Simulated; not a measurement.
Fractional charge and spin in the 6s shell of berkelium: the spin-up occupation runs from 0 to 1 and the spin-down occupation from 0 to 1; the fullest corner is Bk2+, [Xe] 4f14 5d10 5f(up 4.5, down 4.5) 6p6 6s(up 1, down 1). Calculated with a radial shooting solver on a logarithmic mesh with Libxc functionals: scalar-relativistic Kohn-Sham, LDA (Slater exchange, Perdew-Wang correlation), spin-polarised, spherical densities, finite nucleus; Fermi nuclear charge, rms radius of each element as measured or else 0.836 A^(1/3) + 0.57 fm. Energy (eV) minus the two flat planes that join the four corners (they meet along the diagonal where the two added fractions sum to one electron); zero is where a piecewise linear energy would lie.

\begin{tabular}{lrrrrr}
down \ up & 0 & 0.25 & 0.5 & 0.75 & 1 \\ \hline
0 & 0.000 & -1.335 & -1.773 & -1.325 & 0.000 \\
0.25 & -1.335 & -1.729 & -1.237 & 0.131 & -1.255 \\
0.5 & -1.773 & -1.237 & 0.174 & -1.169 & -1.663 \\
0.75 & -1.325 & 0.131 & -1.169 & -1.621 & -1.240 \\
1 & 0.000 & -1.255 & -1.663 & -1.240 & 0.000 \\
\end{tabular}

Corners above the fullest one (they belong to Bk3+ and the next ion): (up 1, down 0) 75.265 eV, (up 0, down 1) 75.265 eV, (up 0, down 0) 164.99 eV. With half an added electron in each spin the energy lies 0.174 eV from the planes, and with half an added electron in spin up alone -1.773 eV. The planes are only a guide here: the flat-plane condition holds for ground states with one frontier orbital, while this shell lies below other occupied shells, so the corners above the fullest one are inner-hole states and not the ground states of those ions.

Run times: 15 timed runs behind this took 0.34 to 0.37 s of wall time each (median 0.36 s), on one thread (processor not recorded).
